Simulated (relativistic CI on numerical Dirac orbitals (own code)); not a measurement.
## Level scheme of U LXXIX

Method of calculation: Dirac-Coulomb-Breit CI, separate exchange-only KLI orbitals for each configuration, QED by a radiative potential, unscaled Slater integrals (own radial code, finite nucleus).

CI space (outside the closed core [Ne]): 3s2.3p2, 3s2.3p.3d, 3s.3p3, 3s2.3d2, 3p4, 3s.3p2.3d, 3p2.3d2, 3s.3p.3d2, 3p3.3d, 3s2.3d.4s, 3s2.3d.4p, 3s2.3p.4s, 3s.3p.3d.4s, 3p3.4s, 3s2.3p.4p, 3s.3p.3d.4p, 3p3.4p, 3s2.3p.4d, 3s2.3p.4f, 3p2.3d.4s, 3s.3p2.4s, 3p2.3d.4p, 3s.3p2.4p, 3s.3p2.4d, 3s.3p2.4f, 3s2.4s2, 3s2.3p.5s, 3s2.4s.4p, 3s2.3p.5p, 3s2.3p.5d, 3s2.3p.5f, 3s2.4p2, 3s2.3p.5g, 3s.3p.4s2, 3s.3p.4s.4p, 3s.3p2.5s. Levels of other configurations are missing.

| No. | Configuration | Term | J | E (eV) | % | Landé g | jj configuration (%) |
| --- | --- | --- | --- | --- | --- | --- | --- |
| 41 | 3s2.3p.3d | 1P° | 1 | 2647.20 | 61 | 1.068 | 3p3/2 3d5/2 (98) |
| 42 | 3s.3p2(1D)<2D>.3d | 3D | 2 | 2649.18 | 26 | 1.293 | 3s 3p1/2 3p3/2 3d3/2 (81) |
| 43 | 3s.3p2(3P)<2P>.3d | 3F | 2 | 2681.17 | 25 | 0.966 | 3s 3p1/2 3p3/2 3d3/2 (60) |
| 44 | 3s.3p2(1D)<2D>.3d | 3D | 1 | 2685.64 | 38 | 0.984 | 3s 3p1/2 3p3/2 3d3/2 (99) |
| 45 | 3s.3p2(1D)<2D>.3d | 3P | 0 | 2689.42 | 35 |  | 3s 3p1/2 3p3/2 3d3/2 (37) |
| 46 | 3s2.3d2 | 3F | 2 | 2735.94 | 39 | 0.862 | 3d3/2^2 (56) |
| 47 | 3s2.3d2 | 3P | 0 | 2770.48 | 40 |  | 3d3/2^2 (62) |
| 48 | 3s.3p2(3P)<4P>.3d | 5D | 4 | 2792.08 | 46 | 1.369 | 3s 3p1/2 3p3/2 3d5/2 (99) |
| 49 | 3s.3p2(3P)<4P>.3d | 3P | 2 | 2820.50 | 33 | 1.344 | 3s 3p1/2 3p3/2 3d5/2 (97) |
| 50 | 3s.3p2(1D)<2D>.3d | 3G | 5 | 2823.04 | 63 | 1.250 | 3s 3p1/2 3p3/2 3d5/2 (100) |
| 51 | 3s.3p2(3P)<4P>.3d | 3F | 3 | 2832.94 | 39 | 1.299 | 3s 3p1/2 3p3/2 3d5/2 (98) |
| 52 | 3s.3p2(1D)<2D>.3d | 3D | 3 | 2847.23 | 62 | 1.271 | 3s 3p1/2 3p3/2 3d5/2 (96) |
| 53 | 3s.3p2(3P)<4P>.3d | 3P | 1 | 2849.67 | 34 | 1.156 | 3s 3p1/2 3p3/2 3d5/2 (98) |
| 54 | 3s.3p2(1D)<2D>.3d | 3F | 4 | 2852.51 | 43 | 1.162 | 3s 3p1/2 3p3/2 3d5/2 (95) |
| 55 | 3s.3p2(1D)<2D>.3d | 1D | 2 | 2857.39 | 34 | 1.104 | 3s 3p1/2 3p3/2 3d5/2 (95) |
| 56 | 3s.3p<3P°>.3d2(3F) | 5G° | 2 | 2860.31 | 25 | 0.786 | 3s 3p1/2 3d3/2^2 (59) |
| 57 | 3s.3p2(3P)<2P>.3d | 3D | 3 | 2865.75 | 38 | 1.172 | 3s 3p1/2 3p3/2 3d5/2 (86) |
| 58 | 3s.3p2(3P)<2P>.3d | 3F | 4 | 2869.48 | 51 | 1.146 | 3s 3p1/2 3p3/2 3d5/2 (86) |
| 59 | 3s.3p2(3P)<4P>.3d | 3D | 1 | 2872.81 | 32 | 1.023 | 3s 3p1/2 3p3/2 3d5/2 (86) |
| 60 | 3p3(2P°).3d | 3P° | 0 | 2883.70 | 47 |  | 3p3/2 3d3/2 (72) |
| 61 | 3s.3p2(1D)<2D>.3d | 3S | 1 | 2889.92 | 24 | 1.230 | 3s 3p1/2 3p3/2 3d5/2 (91) |
| 62 | 3s.3p2.3d | 3P | 2 | 2889.99 | 21 | 1.166 | 3s 3p1/2 3p3/2 3d5/2 (74) |
| 63 | 3p3(2P°).3d | 3F° | 3 | 2890.48 | 14 | 1.006 | 3p3/2 3d3/2 (52) |
| 64 | 3s.3p2(3P)<2P>.3d | 1F | 3 | 2890.76 | 33 | 1.105 | 3s 3p1/2 3p3/2 3d5/2 (83) |
| 65 | 3s.3p<3P°>.3d2(3F) | 5G° | 2 | 2891.42 | 30 | 0.755 | 3s 3p1/2 3d3/2^2 (55) |
| 66 | 3s.3p2(3P)<4P>.3d | 3P | 0 | 2893.37 | 51 |  | 3s 3p1/2 3p3/2 3d5/2 (93) |
| 67 | 3p3(2P°).3d | 3D° | 1 | 2894.49 | 31 | 1.032 | 3p3/2 3d3/2 (86) |
| 68 | 3s.3p2(3P)<2P>.3d | 3D | 2 | 2904.81 | 33 | 1.161 | 3s 3p1/2 3p3/2 3d5/2 (98) |
| 69 | 3s.3p<3P°>.3d2(3F) | 5G° | 3 | 2911.99 | 13 | 1.013 | 3s 3p1/2 3d3/2^2 (53) |
| 70 | 3s2.3d2 | 3F | 3 | 2939.87 | 66 | 1.066 | 3d3/2 3d5/2 (66) |
| 71 | 3s.3p<3P°>.3d2(1S) | 3P° | 0 | 2950.41 | 36 |  | 3s 3p1/2 3d3/2^2 (72) |
| 72 | 3s2.3d2 | 1G | 4 | 2951.01 | 62 | 1.052 | 3d3/2 3d5/2 (82) |
| 73 | 3s.3p<1P°>.3d2(3F) | 3D° | 1 | 2951.47 | 37 | 0.669 | 3s 3p1/2 3d3/2^2 (96) |
| 74 | 3s2.3d2 | 3P | 2 | 2953.33 | 36 | 1.156 | 3d3/2 3d5/2 (71) |
| 75 | 3s2.3d2 | 3P | 1 | 2959.45 | 77 | 1.463 | 3d3/2 3d5/2 (77) |
| 76 | 3s.3p<3P°>.3d2(1S) | 3P° | 1 | 2961.02 | 26 | 1.195 | 3s 3p1/2 3d3/2^2 (89) |
| 77 | 3s.3p<3P°>.3d2(3F) | 3D° | 2 | 2965.30 | 25 | 1.118 | 3s 3p1/2 3d3/2^2 (85) |
| 78 | 3s.3p<3P°>.3d2(3F) | 5G° | 3 | 3106.11 | 29 | 1.099 | 3s 3p1/2 3d3/2 3d5/2 (92) |
| 79 | 3p3(2P°).3d | 3F° | 4 | 3106.34 | 37 | 1.193 | 3p3/2 3d5/2 (71) |
| 80 | 3s.3p<3P°>.3d2(1D) | 3D° | 2 | 3110.00 | 19 | 1.221 | 3s 3p1/2 3d3/2 3d5/2 (70) |
| 81 | 3s.3p<3P°>.3d2(3P) | 5D° | 1 | 3119.91 | 36 | 1.753 | 3s 3p1/2 3d3/2 3d5/2 (96) |
| 82 | 3s.3p<3P°>.3d2(3F) | 5G° | 4 | 3122.97 | 35 | 1.121 | 3s 3p1/2 3d3/2 3d5/2 (88) |
| 83 | 3p3.3d | 3D° | 2 | 3129.28 | 19 | 1.195 | 3p3/2 3d5/2 (56) |
| 84 | 3p3(2P°).3d | 3D° | 3 | 3142.17 | 29 | 1.196 | 3p3/2 3d5/2 (61) |
| 85 | 3s.3p<3P°>.3d2(3F) | 3G° | 3 | 3147.07 | 41 | 0.990 | 3s 3p1/2 3d3/2 3d5/2 (96) |

Energies count from the lowest computed level; ° marks odd parity. Percentages are summed over parent terms; the parents shown are those of the largest component, closed shells are left out there, and <> holds an intermediate term. Filled j subshells are mostly left out of the jj labels.

The mean weight of the leading LS term, summed over parents, in these 45 levels is 37 %, and that of the leading jj configuration (from the same eigenvectors) 80 %, so the LS labels are nominal.

At this charge energies of transitions that change n are usually good to better than 1 %, and those within a shell (Δn = 0) to a few per cent.

LS names give the leading component of a level, which can be under half, so a name can repeat, a term be missing and a line seem to break the LS rules.

Cost: the calculation behind this took 3.2 s (wall time) on one thread (processor not recorded).
